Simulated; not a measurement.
Db+, configuration [Hg] 5f14 6p4 6d2 7s2 7p2 (not the ground configuration). Method: scalar-relativistic Kohn-Sham, LDA (Slater exchange, VWN5 correlation), spin-unpolarised, spherical densities, finite nucleus; Fermi nuclear charge, rms radius 5.96 fm (estimated from 0.836 A^(1/3) + 0.57 fm); computed with a radial shooting solver on a logarithmic mesh with Libxc functionals.

Normalised radial functions P(r) = r R(r), r in bohr:

r,7s,6d,7p
0.001141,0.0470,0.0000,0.0018
0.001609,0.0547,0.0001,0.0031
0.002288,0.0618,0.0002,0.0053
0.003253,0.0660,0.0004,0.0089
0.004588,0.0644,0.0009,0.0146
0.006524,0.0528,0.0023,0.0236
0.009203,0.0277,0.0054,0.0362
0.01309,-0.0132,0.0126,0.0524
0.01846,-0.0607,0.0275,0.0674
0.02625,-0.0939,0.0568,0.0713
0.03702,-0.0762,0.1035,0.0484
0.05264,0.0132,0.1608,-0.0121
0.07485,0.1181,0.1855,-0.0827
0.1056,0.1012,0.1076,-0.0858
0.1501,-0.0824,-0.0957,0.0278
0.2118,-0.1760,-0.2524,0.1336
0.3011,0.0576,-0.1066,0.0298
0.4247,0.2525,0.2615,-0.1723
0.6039,-0.0476,0.3505,-0.0976
0.8519,-0.3829,-0.0769,0.2119
1.211,-0.1110,-0.6221,0.2824
1.722,0.4992,-0.8041,-0.0752
2.43,0.7355,-0.5976,-0.4985
3.455,0.4853,-0.2741,-0.6064
4.873,0.1649,-0.0745,-0.3838
6.929,0.0241,-0.0094,-0.1239
9.774,0.0013,-0.0005,-0.0185
13.9,0.0000,0.0000,-0.0009
19.6,0.0000,0.0000,0.0000
27.87,0.0000,0.0000,0.0000

7s: eigenvalue -18.188 eV, 6 radial nodes at r = 0.0118, 0.0505, 0.131, 0.283, 0.583, 1.29 bohr, <r> = 2.63 bohr, 90 % of the charge inside 3.76 bohr. 6d: eigenvalue -18.074 eV, 3 radial nodes at r = 0.129, 0.334, 0.813 bohr, <r> = 1.98 bohr, 90 % of the charge inside 2.96 bohr. 7p: eigenvalue -9.376 eV, 5 radial nodes at r = 0.0497, 0.140, 0.316, 0.677, 1.63 bohr, <r> = 3.58 bohr, 90 % of the charge inside 5.17 bohr.

The calculation behind this took 0.22 s (wall time) on one thread (processor not recorded).
